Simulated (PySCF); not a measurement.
**A survey of $^{31}$P NMR shifts**

Computational details: GFN2-xTB structure, σ from GIAO-PBE0/pcSseg-1, in PySCF 2.14.0 with density-fitted response routines (one computed conformer, one averaged value for each set of equivalent atoms, isolated molecule, no relativistic terms).

Shieldings were converted by a linear fit to measured shifts: $^{31}$P (scatter 18.1 ppm rms vs H3PO4, solution or neat liquid). Occasional misses reach two or three times the rms, and more in compound classes unlike the fitted ones.

Question: Give the $^{31}$P shifts of `CC[P@@](C)(=S)C1CCC1`, `C/C=C\[P@](C)(=S)CCC`, `CC(C)[C@@H]1C[P@H](=S)[C@@H]1C`.

Answer: 
```
                      compound                                           environment  δ (ppm)
          CC[P@@](C)(=S)C1CCC1                           phosphorus bonded to 3 C, S     39.1
          C/C=C\[P@](C)(=S)CCC                           phosphorus bonded to 3 C, S     16.0
CC(C)[C@@H]1C[P@H](=S)[C@@H]1C  phosphorus bonded to 2 C, S, H, in a 4-membered ring     -2.5
```

Question: Match the shifts 157.4, 124.6, 27.1, 5.1, -102.7, -216.5 ppm to `C=C/C(F)=P\C(F)=C(F)F`, `CC(C)C[P@@H](=S)C1CC1`, `C=P1(CC)CCSCC1`, `CC[C@@H]1[C@H](C(C)C)[P@@H]1=S`, `CC#CP1C=C1`, `Cc1coc([Si](C)(C)C)p1`.

Answer: 157.4: Cc1coc([Si](C)(C)C)p1 (phosphorus bonded to 2 C, in a 5-membered ring); 124.6: C=C/C(F)=P\C(F)=C(F)F (phosphorus bonded to 2 C); 27.1: CC(C)C[P@@H](=S)C1CC1 (phosphorus bonded to 2 C, S, H); 5.1: C=P1(CC)CCSCC1 (phosphorus bonded to 4 C, in a 6-membered ring); -102.7: CC[C@@H]1[C@H](C(C)C)[P@@H]1=S (phosphorus bonded to 2 C, S, H, in a 3-membered ring); -216.5: CC#CP1C=C1 (phosphorus bonded to 3 C, in a 3-membered ring).

Cost: 9 timed runs behind this (PBE0/pcSseg-1 NMR shielding; inputs of 11 to 24 atoms) needed 18 s to 3.9 min of wall time each (median 60 s), on one thread of various AMD EPYC and Arm Neoverse processors (where recorded). Some hosts were shared with other jobs.
